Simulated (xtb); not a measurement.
Species: C₂H₈Si, SMILES `C[SiH2]C` (charge 0, multiplicity 1).

### Question
Give a relaxed geometry from GFN2-xTB (xtb).

### Answer
Several could match; the one computed here: the end point of this relaxation (other conformers can exist; outside a Z-matrix the atoms follow the SMILES, hydrogens last).
Bond lengths (Å): C1–Si2 1.899, C1–H4 1.087, C1–H5 1.087, C1–H6 1.086, Si2–C3 1.899, Si2–H7 1.470, Si2–H8 1.470, C3–H9 1.086, C3–H10 1.087, C3–H11 1.087. Bond angles (°): Si2–C1–H4 111.5, Si2–C1–H5 111.5, Si2–C1–H6 111.1, H4–C1–H5 107.5, H4–C1–H6 107.5, H5–C1–H6 107.5, C1–Si2–C3 109.4, C1–Si2–H7 109.6, C1–Si2–H8 109.6, C3–Si2–H7 109.6, C3–Si2–H8 109.6, H7–Si2–H8 109.1, Si2–C3–H9 111.1, Si2–C3–H10 111.5, Si2–C3–H11 111.5, H9–C3–H10 107.5, H9–C3–H11 107.5, H10–C3–H11 107.5.
